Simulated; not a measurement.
Geometry optimisation, DFT PBE-D3(BJ), scalar-relativistic, plane waves, PAW.

Input:

```yaml
crystal:
  lattice:
    - [7.1, 0.0, 0.0]
    - [-3.55, 6.14878, 0.0]
    - [0.0, 0.0, 16.15]
  atoms:
    - { symbol: Mo, position: [0.0, 0.0, 0.1594427] }
    - { symbol: Te, position: [0.3333333, 0.1666667, 0.2569659] }
    - { symbol: Te, position: [0.3333333, 0.1666667, 0.0619195] }
    - { symbol: Mo, position: [0.0, 0.5, 0.1594427] }
    - { symbol: Te, position: [0.3333333, 0.6666667, 0.2569659] }
    - { symbol: Te, position: [0.3333333, 0.6666667, 0.0619195] }
    - { symbol: Mo, position: [0.5, 0.0, 0.1594427] }
    - { symbol: Te, position: [0.8333333, 0.1666667, 0.2569659] }
    - { symbol: Te, position: [0.8333333, 0.1666667, 0.0619195] }
    - { symbol: Mo, position: [0.5, 0.5, 0.1594427] }
    - { symbol: Te, position: [0.8333333, 0.6666667, 0.2569659] }
    - { symbol: Te, position: [0.8333333, 0.6666667, 0.0619195] }
    - { symbol: C, position: [0.583144, 0.4216651, 0.3380805], spin: 1.0 }
    - { symbol: H, position: [0.5792519, 0.4135358, 0.406192] }
magnetization:
  spin_polarized: true
basis:
  ecutwfc: 420.0
kpoints:
  mp_grid: { grid: [2, 2, 1] }
hamiltonian:
  xc: pbe
  dispersion: d3bj
scf:
  occupations: { method: gaussian, width: 0.05 }
  lower_state_search: "off"
relax:
  f_tol: 0.03
  max_steps: 60
  adjacent_minimum: "off"
```

Run as:

```bash
$ dft run input.yaml --threads 4 --pin off --max-ram 10240MiB --backend cpu --events-out ev --progress --plain --runs-dir out
```

Question: Where does it end, and by what steps?

Answer: The forces met the threshold. Limits of this set-up: coarse k mesh, slab without dipole correction. After 8 steps the energy has fallen by 4.166 eV; C13 moved furthest, 0.55 Å.

```json
{"step": "0", "energy less start (eV)": "0.0000", "largest force component (eV/Å)": "4.188", "accepted": "yes"}
{"step": "1", "energy less start (eV)": "-3.5041", "largest force component (eV/Å)": "0.971", "accepted": "yes"}
{"step": "2", "energy less start (eV)": "-3.9246", "largest force component (eV/Å)": "1.260", "accepted": "yes"}
{"step": "3", "energy less start (eV)": "-4.1066", "largest force component (eV/Å)": "1.123", "accepted": "yes"}
{"step": "4", "energy less start (eV)": "-4.1430", "largest force component (eV/Å)": "0.328", "accepted": "yes"}
{"step": "5", "energy less start (eV)": "-4.1635", "largest force component (eV/Å)": "0.078", "accepted": "yes"}
{"step": "6", "energy less start (eV)": "-4.1651", "largest force component (eV/Å)": "0.040", "accepted": "yes"}
{"step": "7", "energy less start (eV)": "-4.1657", "largest force component (eV/Å)": "0.051", "accepted": "yes"}
{"step": "8", "energy less start (eV)": "-4.1658", "largest force component (eV/Å)": "0.004", "accepted": "yes"}
```

```xyz
14
Lattice="7.1000 0.0000 0.0000 -3.5500 6.1488 0.0000 0.0000 0.0000 16.1500" Properties=species:S:1:pos:R:3
Mo -0.031 0.017 2.510
Te 1.837 1.076 4.401
Te 1.757 1.049 0.753
Mo -1.790 3.060 2.557
Te -0.034 4.118 4.353
Te -0.037 4.120 0.727
Mo 3.554 0.019 2.557
Te 5.332 1.020 4.365
Te 5.306 1.035 0.731
Mo 1.712 3.110 2.542
Te 3.536 4.018 4.401
Te 3.520 4.102 0.753
C 3.052 2.337 5.715
H 2.425 2.698 6.556
```

Whether the end is a true minimum wasn't checked by a vibrational analysis.

The run took 60 s on 4 threads of Intel(R) Xeon(R) 6975P-C (Granite Rapids), with other jobs on the host, peak memory 2 GiB.
